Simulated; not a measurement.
Basis sets compared for (HBe-mu-Me)2 (C₂H₈Be₂). The state is a singlet with charge 0. Geometry PBE0-D4/def2-TZVP. The program on 2 threads of Intel Xeon 6975P-C on a shared host; times are rough, and most runs start from earlier orbitals.

```csv
atom,x (Å),y (Å),z (Å)
Be1,0.4397,-0.9169,-0.1300
Be2,0.0687,1.0219,0.0444
C3,0.1537,-0.1036,1.4794
C4,-0.3718,0.0586,-1.4427
H5,1.1113,-2.0704,-0.3148
H6,0.2645,2.3546,0.0831
H7,-0.2726,-1.0949,1.7018
H8,1.0325,0.0073,2.1138
H9,-0.5983,0.6085,1.8552
H10,-0.8678,-0.9112,-1.6082
H11,0.2338,0.2540,-2.3271
H12,-1.1937,0.7922,-1.4550
```

Another isomer (singlet) lies 0.34 eV lower at PBE0-D4/def2-TZVP; other spin states weren't run for this one.

Binding counts from free atoms (Be singlet, C triplet, H doublet) in the same basis, without a counterpoise term.

```
           level  functions  energy (Eh)  HOMO (eV)  LUMO (eV)  binding per atom (eV)  wall time
 PBE-D4/def2-SVP         86    -110.2264      -6.55      -1.68                   3.43      0.6 s
PBE0-D4/def2-SVP         86    -110.2632      -7.91      -0.85                   3.41      0.6 s
```

Estimate the rows for PBE-D4/def2-TZVP (with forces), PBE0-D4/def2-TZVP.


```tsv
level	functions	energy (Eh)	HOMO (eV)	LUMO (eV)	binding per atom (eV)	wall time
PBE-D4/def2-TZVP (with forces)	148	-110.3537	-6.63	-1.65	3.42	1.2 s
PBE0-D4/def2-TZVP	148	-110.3885	-7.96	-0.79	3.40	1.3 s
```
